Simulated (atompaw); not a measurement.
## Plane-wave convergence, PAW (atompaw) potential for V (Z = 23)

```
Element                 : vanadium (V)
Generator               : atompaw 4.2.0.5
Type                    : PAW
Functional              : LDA (PW92)
Relativity              : scalar-relativistic
Frozen core             : [Ar]
Valence charge          : 5
Reference configuration : 3d3 4s2 4p0
Partial waves           : 4s (bound); 4s channel at 2.9 Ry; 4p (bound, empty); 4p channel at 1.15 Ry; 3d (bound); 3d channel at 2.3 Ry
Local potential         : bessel scheme, radius 2.30 bohr
Core correction         : smooth core density matched at 2.50 bohr
Augmentation charge     : gaussian compensation charge, radius 2.55 bohr; PAW radius 3.00 bohr; waves and projectors: bloechl
```

The pseudo-atom Hamiltonian at the reference potential is diagonalised in spherical Bessel functions j_l(qr) that vanish at 20 bohr, with q² up to the cutoff. All-electron valence levels (Ry): 4s -0.3562, 4p -0.1122, 3d -0.3955.

Problem. How do the lowest levels (Ry) of each channel move with the cutoff, and are there ghosts?

Solution.

| cutoff (Ry) | s #1 | p #1 | d #1 | d #2 | f #1 | f #2 | Σ f·Δε (mRy) |
| --- | --- | --- | --- | --- | --- | --- | --- |
| 8 | -0.3562 | -0.1121 | -0.3450 | 0.0569 | 0.1082 | 0.2279 | 151.8 |
| 10 | -0.3562 | -0.1121 | -0.3723 | 0.0562 | 0.1082 | 0.2279 | 69.7 |
| 15 | -0.3562 | -0.1121 | -0.3914 | 0.0555 | 0.1082 | 0.2279 | 12.5 |
| 18 | -0.3562 | -0.1121 | -0.3946 | 0.0552 | 0.1082 | 0.2279 | 2.9 |
| 25 | -0.3562 | -0.1121 | -0.3954 | 0.0551 | 0.1082 | 0.2279 | 0.3 |
| 30 | -0.3562 | -0.1121 | -0.3955 | 0.0550 | 0.1082 | 0.2279 | 0.0 |
| 400 | -0.3562 | -0.1121 | -0.3955 | 0.0550 | 0.1082 | 0.2279 | 0.0 |

Result: no extra level below or beside the all-electron valence levels (s, p, d, f tested); 10 mRy is reached at 18 Ry and 1 mRy at 21 Ry.

The atompaw run behind this took 3 s (wall time) on one thread (processor not recorded).
